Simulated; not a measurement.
Computed with an electronic-structure code on PBE0-D4/def2-TZVP structures; ΔE is electronic, products minus reactants. CBS: MP2 limit from def2 TZ/QZ plus the TZ coupled-cluster correction, frozen cores. This one scheme is used for every species. DFT in def2-TZVPP. Each species was taken in one conformer, which may not be the lowest. Close contacts that the SMILES don't draw, and that count in the energies: O···B 1.66 Å in `BC(O)O`.

`BC(O)O` + `N#CO` → `N#COC(O)O` + BH₃  (substitution at a C–B bond)

CCSD(T)/CBS gives +21.4 kJ/mol.

(1) Another level gave +2.7 kJ/mol. Which?
A. PBE-QIDH/def2-TZVPP
B. LDA (SPW92)/def2-TZVPP
C. BHLYP-D4/def2-TZVPP
D. LC-ωPBE/def2-TZVPP

Largest T1 diagnostic among the species: 0.014.

Answers

(1) C. BHLYP-D4 2.7, PBE-QIDH 20.8, LC-ωPBE 29.0, LDA (SPW92) 46.5 kJ/mol.

From r2SCAN to r2SCAN0 (25 % exact exchange), in def2-TZVPP and without D4, ΔE moves by −5.1 kJ/mol. In def2-TZVPP, CCSD(T) changes the Hartree–Fock value by +46.2 kJ/mol (the triples alone add +4.2 kJ/mol) and MP2 changes it by +49.7 kJ/mol.

CCSD(T)/CBS has its own doubt, a few kJ/mol and more with outer-core shells, so smaller differences from it don't rank the levels.

Wall times of runs on species here (4 to 9 atoms): LC-wPBE/def2-TZVPP single point (3 runs), 1.2 to 2.6 s each; PBE0-D4/def2-TZVP vibrational analysis (4 runs), 3.5 to 98 s each. They ran on 2 to 4 threads of AMD EPYC 7R13 or Arm Neoverse V1 (where recorded). Some hosts were shared with other jobs. The program was a development build.
